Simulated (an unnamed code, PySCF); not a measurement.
Complex: PH3 (SMILES P) (first 4 atoms) with HI (SMILES I); geometry from B3LYP-D3(BJ)/def2-TZVP, rigid monomers moved along the line of their centres of mass till P1···H6 is 3.61 Å.
(charge 0, multiplicity 1):
```xyz
6

P     -0.4959    -0.5533     0.4139
H     -1.8481    -0.6696     0.0101
H     -0.1615     0.3996    -0.5789
H     -0.0545    -1.6663    -0.3421
I      0.8077     0.1013     5.4504
H      0.4069    -0.1031     3.8831
```

Counterpoise-corrected where a basis set is named; no monomer relaxation.

Cores are frozen in the correlated methods. Filled d and f shells under p-block atoms count as core. CBS(a, b) extrapolates the correlation energy as X⁻³ and adds the Hartree–Fock energy of set b.

Codes used: unnamed code (Gaussian orbitals); PySCF for the dispersion terms. Values without a source in brackets are computed. In def2 rows elements past Kr take small-core potentials, without spin–orbit coupling.

PBE/def2-TZVPPD gives -1.08 kcal/mol for the interaction energy.

**Question.** Predict the shift from PBE, with its sign, for: PBE-D3(BJ)/def2-TZVPPD, r2SCAN/def2-TZVPPD, B3LYP/def2-TZVPPD, wB97M-V/def2-TZVPPD, MP2/CBS(def2-TZVPPD, def2-QZVPPD), MP2/CBS(def2-TZVPPD, def2-QZVPPD) + ΔCCSD(T)/def2-TZVPPD.

**Answer.** PBE-D3(BJ)/def2-TZVPPD -0.34; r2SCAN/def2-TZVPPD 0.16; B3LYP/def2-TZVPPD 0.40; wB97M-V/def2-TZVPPD -0.02; MP2/CBS(def2-TZVPPD, def2-QZVPPD) -0.22; MP2/CBS(def2-TZVPPD, def2-QZVPPD) + ΔCCSD(T)/def2-TZVPPD -0.09 kcal/mol. 2 of 6 lie above PBE; the widest gap is to B3LYP/def2-TZVPPD.

The unnamed code is a program for electronic structure.
